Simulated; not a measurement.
Values are calculated unless marked as measured or tabulated.
Pa3+, configuration [Rn] 5f2.

Level of theory: scalar-relativistic Kohn-Sham, r2SCAN, spin-unpolarised, spherical densities, finite nucleus; meta-GGA in the generalised Kohn-Sham scheme; Fermi nuclear charge, rms radius 5.6995 fm (a radial shooting solver on a logarithmic mesh with Libxc functionals).

Energy parts (hartree):
| part | energy |
|---|---|
| total | -27192.4924 |
| kinetic | 31800.6694 |
| electron-nucleus | -68602.5772 |
| Hartree | 10071.8099 |
| exchange-correlation | -462.3945 |

Orbitals (lengths in bohr, moments of r in powers of bohr; r(90%) holds 90 % of the orbital's charge):
orbital  occ.  eigenvalue (hartree)  r(90%)      <r^2>
1s          2             -4154.131  0.0257  0.0002702
2s          2             -775.4900  0.0910   0.004040
2p          6             -647.0673  0.0885   0.003592
3s          2             -196.1894   0.221    0.02584
3p          6             -160.3016   0.231    0.02761
3d         10             -128.4783   0.217    0.02300
4s          2             -50.53795   0.466     0.1197
4p          6             -38.76521   0.506     0.1392
4d         10             -26.64557   0.538     0.1525
4f         14             -13.75436   0.562     0.1540
5s          2             -11.79433   0.965     0.5226
5p          6              -8.19053    1.09     0.6630
5d         10              -4.30051    1.32     0.9353
6s          2              -2.52775    2.15      2.551
6p          6              -1.64771    2.60      3.708
5f          2              -0.86996    2.38      2.660

The highest occupied level is 5f at -23.673 eV. The density falls to 0.001 e/bohr^3 at r = 3.62 bohr. For comparison, the ionisation energy in NIST's Atomic Spectra Database is 30.9 eV (semi-empirical). In exact Kohn-Sham theory the highest level is minus the ionisation energy, but local and semilocal functionals leave it too shallow, through self-interaction and a potential that decays too fast; potentials with the right tail come closer. Summed over all electrons, <r^2> = 52.28 bohr^2, which gives a Langevin (diamagnetic) susceptibility term of -41.4 x 10^-6 cm^3/mol.

Beside tabulated values, note that spin-unpolarised runs miss the spin-polarisation part of the exchange energy of open shells, and scalar-relativistic runs lack spin-orbit coupling.

Time and hardware: the run behind this needed 0.16 s (wall time) on one thread (processor not recorded).
